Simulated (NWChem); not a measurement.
```json
[
 {"": "A", "SMILES": "C[Te]I", "formula": "CH3ITe", "geometry optimised at": "PBE0/def2-SVP"},
 {"": "B", "SMILES": "C[Se]I", "formula": "CH3ISe", "geometry optimised at": "PBE0/def2-SVP"},
 {"": "C", "SMILES": "[I][Cd][CH3]", "formula": "CH3CdI", "geometry optimised at": "PBE0/def2-SVP"},
 {"": "D", "SMILES": "[CH3][Zn][I]", "formula": "CH3IZn", "geometry optimised at": "PBE0/def2-SVP"}
]
```

Rank by static isotropic polarisability, lowest first, as NWChem gives it at CAM-B3LYP/def2-SVPD; def2 core potentials past Kr.

D (74.7 bohr³), B (78.2 bohr³), C (83.3 bohr³), A (91.9 bohr³)
